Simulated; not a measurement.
Q: These are the eigenvalues of the occupied orbitals of an atom or ion with whole-number occupations (hartree). Calculated with a radial shooting solver on a logarithmic mesh with Libxc functionals: Dirac Kohn-Sham, PBE, spin-unpolarised, spherical densities, point nucleus.

| orbital | eigenvalue |
|---|---|
| 1s1/2 | -3734.981 |
| 2s1/2 | -772.9940 |
| 2p1/2 | -748.4370 |
| 2p3/2 | -646.8666 |
| 3s1/2 | -270.3783 |
| 3p1/2 | -259.6079 |
| 3p3/2 | -235.6310 |
| 3d3/2 | -218.8068 |
| 3d5/2 | -213.7026 |
| 4s1/2 | -132.7639 |
| 4p1/2 | -128.0618 |
| 4p3/2 | -119.7787 |

Which element is it, and in what charge state? The configuration may be excited. Open shells, if any, are shared by 2j + 1.

A: Z = 86, radon, charge +55: Rn55+ in [Ar] 3d10 4s2 4p1. The list shows which subshells hold electrons but not how many an open one holds; the 1s level, -3735 hartree, gives Z - s = 86.4 by -(Z - s)^2/2, which with screening and relativity narrows Z to a few neighbours, and the depths of the outer levels then fix element, charge and occupations together.

The run behind this took 0.13 s of wall time on one thread (processor not recorded).
